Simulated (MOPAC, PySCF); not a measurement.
Isomers of C3H5N. Isolated molecules, 0 K electronic values unless said otherwise. One relaxed conformer stands for each flexible species; it need not be the lowest. Strings in code marks are SMILES.

Quantity: electronic energy of isomers of C3H5N relative to `CCC#N`, in kcal/mol. Semi-empirical values (MOPAC) are differences of heats of formation.

Level 1: B3LYP/3-21G // B3LYP-D3(BJ)/def2-TZVP (PySCF)
Level 2: BP86/6-31G* // B3LYP-D3(BJ)/def2-TZVP (PySCF)
Level 3: PM3 // B3LYP-D3(BJ)/def2-TZVP (MOPAC)
Level 4: PM6 // B3LYP-D3(BJ)/def2-TZVP (MOPAC)

```tsv
species	level 1	level 2	level 3	level 4
`N=C1CC1`	49.7	35.6	31.8	29.8
`CC=C=N`	29.2	22.9	21.5	19.3
`NC1C=C1`	77.9	59.0	51.3	51.7
`C#CNC`	48.1	49.8	33.9	42.4
`[H]/N=C\C=C` (C–C–C–N torsion 180°)	29.9	19.9	17.1	23.2
`NC1=CC1`	64.6	50.9	49.2	47.4
`C#CCN`	50.8	46.9	28.2	37.1
`C1=CNC1`	54.1	38.5	31.4	33.2
`C=CN=C` (C–C–N–C torsion 180°)	33.5	23.7	21.5	28.7
`C=C=NC`	31.1	25.7	26.4	22.1
`C1=NCC1`	47.5	28.0	27.5	32.1
`CC#CN`	39.3	39.5	23.9	31.6
```
